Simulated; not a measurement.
Am, 95 electrons, occupied as [Rn] 5f7 7s2 (the NIST ground configuration). Calculated with a radial shooting solver on a logarithmic mesh with Libxc functionals: scalar-relativistic Kohn-Sham, PBE, spin-polarised, spherical densities, finite nucleus; open shells are filled with parallel spins first (spin-orbit coupling, left out, can overturn this in heavy ions); Fermi nuclear charge, rms radius 5.9048 fm.

Local quantities along the radius. ELF = 1/(1 + alpha^2) is the electron localisation function; alpha = (tau - tau_W)/tau_unif compares the Pauli kinetic energy density with that of the uniform gas (summed over spins); 4 pi r^2 rho is in e/bohr; r v_xc is r times the local exchange-correlation potential of spin up (hartree bohr); -r V(r) is the screened charge that the Kohn-Sham potential of spin up presents (atomic units). tau is taken from the large components.

r (bohr),ELF,alpha,4 pi r^2 rho,r v_xc,-r V(r)
0.0005292,1.000,0.01609,11.31,-0.1384,94.71
0.0007287,1.000,0.01792,17.38,-0.1538,94.56
0.001012,1.000,0.02068,26.51,-0.1751,94.36
0.001393,0.999,0.02476,39.14,-0.2035,94.09
0.001934,0.999,0.03142,56.63,-0.2415,93.70
0.002663,0.998,0.04245,78.00,-0.2870,93.20
0.003668,0.996,0.06264,101.9,-0.3394,92.52
0.005091,0.989,0.1049,124.3,-0.3962,91.58
0.007011,0.962,0.1994,137.3,-0.4482,90.36
0.009656,0.842,0.4329,136.4,-0.4889,88.78
0.0134,0.518,0.9644,125.2,-0.5163,86.66
0.01846,0.335,1.408,123.1,-0.5472,84.01
0.02562,0.508,0.9850,149.1,-0.6699,80.62
0.03529,0.731,0.6072,183.8,-0.8244,76.51
0.0486,0.661,0.7154,179.8,-0.8972,71.48
0.06746,0.362,1.327,150.2,-0.8968,65.32
0.0929,0.532,0.9382,168.5,-1.081,58.48
0.1279,0.695,0.6621,175.6,-1.246,50.86
0.1776,0.342,1.386,120.1,-1.153,42.43
0.2446,0.554,0.8972,127.1,-1.381,34.16
0.3395,0.686,0.6766,113.2,-1.500,26.09
0.4676,0.316,1.473,54.62,-1.230,19.23
0.6439,0.585,0.8424,43.03,-1.386,13.64
0.8939,0.541,0.9209,28.94,-1.405,8.903
1.231,0.446,1.115,15.83,-1.322,5.557
1.709,0.554,0.8981,8.571,-1.229,3.323
2.353,0.307,1.502,3.178,-0.9684,1.961
3.241,0.161,2.281,1.122,-0.7627,1.199
4.499,0.584,0.8434,0.5241,-0.7098,0.8480
6.195,0.889,0.3541,0.1614,-0.5272,0.5532
8.532,0.863,0.3981,0.02172,-0.3650,0.3673
11.84,0.359,1.335,0.0008700,-0.1458,0.1458

On this mesh the ELF has minima near r = 0.018, 0.067, 0.18, 0.47, 1.0, 3.2 bohr, which separate the shells, and maxima near 0.041 (0.74), 0.13 (0.70), 0.29 (0.70), 0.76 (0.64), 1.7 (0.55), 7.3 (0.90).

Run time: the run behind this took 0.38 s (wall time) on one thread of Intel Xeon 6975P-C. The host was shared, so the time is rough.
